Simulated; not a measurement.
Several settings on one geometry of closo-1,5-C2B3 (C₂H₅B₃) (that of the charge 0 singlet, PBE0-D4/def2-SVP). The program on 2 threads of Arm Neoverse N1 on a shared host; times are rough.

```xyz
10

B     0.124    0.673    0.816
B     0.664   -0.824   -0.117
C     0.684    0.641   -0.633
C    -0.684   -0.641    0.633
B    -0.788    0.151   -0.699
H     0.264    1.429    1.734
H     1.411   -1.751   -0.248
H     1.340    1.256   -1.240
H    -1.340   -1.256    1.240
H    -1.676    0.322   -1.486
```

Totals from different functionals, basis sets or treatments of relativity can't be compared as stabilities.

The 6-31G sets use Cartesian d functions. LC-ωPBE has ω = 0.4 bohr⁻¹. Correlated methods freeze 5 core orbitals.

The spins typed aren't always the lowest for that charge.

**Question.** Give the basis size and estimate the energy, ⟨S²⟩, dipole and time of these runs.

```
run                 method  charge    state                                                               further keys
  1        RKS BLYP/6-31G*       0  singlet                                                               forces asked
  2   RKS B3LYP5/def2-SVPD       0  singlet                  scf: {omitted_lower_state_checks: [starts]}; forces asked
  3     ROHF, ccsdt/STO-3G       0  triplet  electrons: outside_noble_gas; scf: {omitted_lower_state_checks: [starts]}
  4  RKS LC-ωPBE/def2-SVPD       0  singlet       nuclear_model: gaussian; scf: {omitted_lower_state_checks: [starts]}
  5  RKS LC-ωPBE/def2-SVPD       0  singlet                  scf: {omitted_lower_state_checks: [starts]}; forces asked
  6  RKS SVWN5/aug-cc-pVDZ       0  singlet                         pseudopotentials: {relativity: none}; forces asked
  7    UKS ωB97X/6-31++G**       1  doublet                  scf: {omitted_lower_state_checks: [starts]}; forces asked
  8  UKS LC-ωPBE/6-31++G**       1  doublet                               scf: {lower_state_search: off}; forces asked
```

**Answer.** 
```tsv
run	functions	energy (Eh)	⟨S²⟩	dipole (D)	wall time
1	85	-153.6672	–	0.00	2 s
2	140	-153.5558	–	0.00	5.5 s
3	30	-150.8530	–	–	32 s
4	140	-153.5559	–	–	3.7 s
5	140	-153.5559	–	0.00	4.7 s
6	160	-152.1942	–	0.00	3.4 s
7	125	-153.3423	0.77	–	2.6 min
8	125	-153.2595	0.77	–	27 s
```
